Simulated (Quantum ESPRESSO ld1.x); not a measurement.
The numbers below are computed, except where a source is named.
Bk+, configuration [Rn] 5f9 7s1. Code: ld1.x of Quantum ESPRESSO 7.5. Model: Dirac Kohn-Sham, relativistic LDA (MacDonald-Vosko exchange, VWN5 correlation), spin-unpolarised, spherical densities, point nucleus; open shells fill j = l - 1/2 first.

Radial electron density D(r) = 4 pi r^2 rho(r):

r (bohr),D(r) (e/bohr)
0.0006072,16.49
0.0008361,24.78
0.001142,36.27
0.001573,52.40
0.002166,73.35
0.00296,97.68
0.004076,123.7
0.005613,145.1
0.00773,154.6
0.01056,149.0
0.01454,136.6
0.02003,138.7
0.02736,165.3
0.03768,189.4
0.05189,172.9
0.07145,154.8
0.09762,181.3
0.1344,168.0
0.1851,119.9
0.2529,136.5
0.3483,105.1
0.4796,52.50
0.6605,44.80
0.9024,29.66
1.243,16.53
1.711,8.371
2.338,2.925
3.22,0.8336
4.434,0.2549
6.106,0.04481
8.342,0.002712

D(r) has 4 maxima, at r = 0.00798, 0.0392, 0.110, 0.267 bohr, and minima at 0.0168, 0.0687, 0.193 bohr, inside which lie 2.10, 10.82, 30.25 electrons.

Cost: the calculation behind this took 1 s of wall time on one thread (processor not recorded).
